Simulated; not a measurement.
Reactions of `CC([SiH3])=CF`.

Calculated with an electronic-structure code (gas phase, PBE0-D4/def2-TZVP geometries, no zero-point term in ΔE). CBS: MP2 limit from def2 TZ/QZ plus the TZ coupled-cluster correction, frozen cores. This one scheme is used for every species. Double bonds are as drawn, so ΔE can hold a change between cis and trans. DFT in def2-TZVPP. B3LYP here is the variant with VWN-RPA as its local correlation; programs differ in this. For Ga, Ge, Se outer-core shells are correlated without core-valence functions, which leaves a few kJ/mol of doubt a bond. Scalar relativity is left out up to krypton. One conformer a species, not always the lowest.

```csv
reaction,CCSD(T)/CBS(def2) (kcal/mol)
`C/C([SiH3])=C\F` + CH₃SH → `CS[SiH3]` + `C/C=C\F`,-12.2
`C/C([SiH3])=C\F` + `N[SiH](N)F` → `CN[SiH](N)F` + `F/C=C/[SiH3]`,11.4
`C/C([SiH3])=C\F` + `C=C=C(N)F` → `C=C=C(F)N[SiH3]` + `C/C=C\F`,?
`C/C([SiH3])=C\F` + `C[O][GeH]([OH])[OH]` → `[OH][GeH]([OH])[O][SiH3]` + `CC(C)=CF`,-39.6
`C/C([SiH3])=C\F` + `SS` → `[SiH3]SS` + `C/C=C\F`,-12.6
`C/C([SiH3])=C\F` + `C=CS` → `C=CS[SiH3]` + `C/C=C\F`,?
`C/C([SiH3])=C\F` + H₂ → `C/C=C\F` + SiH₄,-3.7
`C/C([SiH3])=C\F` + `[OH][Ga]([SH])[SH]` → `C[O][Ga]([SH])[SH]` + `F/C=C/[SiH3]`,15.4
`C/C([SiH3])=C\F` + `BC(=C)CC` → `BC(=C)C[SiH3]` + `CC(C)=CF`,?
`C/C([SiH3])=C\F` + `CC(=N)[SeH]` → `N=C([SiH3])[SeH]` + `CC(C)=CF`,6.0
```

Fill in the missing values. (Best estimate.)

The program gave: `C/C([SiH3])=C\F` + `C=C=C(N)F` → `C=C=C(F)N[SiH3]` + `C/C=C\F`: -11.0 kcal/mol; `C/C([SiH3])=C\F` + `C=CS` → `C=CS[SiH3]` + `C/C=C\F`: -12.1 kcal/mol; `C/C([SiH3])=C\F` + `BC(=C)CC` → `BC(=C)C[SiH3]` + `CC(C)=CF`: -0.8 kcal/mol.

Largest T1 diagnostic: 0.013, for `C[O][Ga]([SH])[SH]`.

Wall times of runs on species here (2 to 14 atoms): PBE0-D4/def2-TZVPP single point (24 runs), 0.05 to 7 s each; PBE0-D4/def2-TZVP vibrational analysis (16 runs), 0.15 s to 3.6 min each. They ran on 2 to 4 threads of various AMD EPYC, Arm Neoverse and Intel Xeon processors (where recorded). Some hosts were shared with other jobs. The program was a development build.
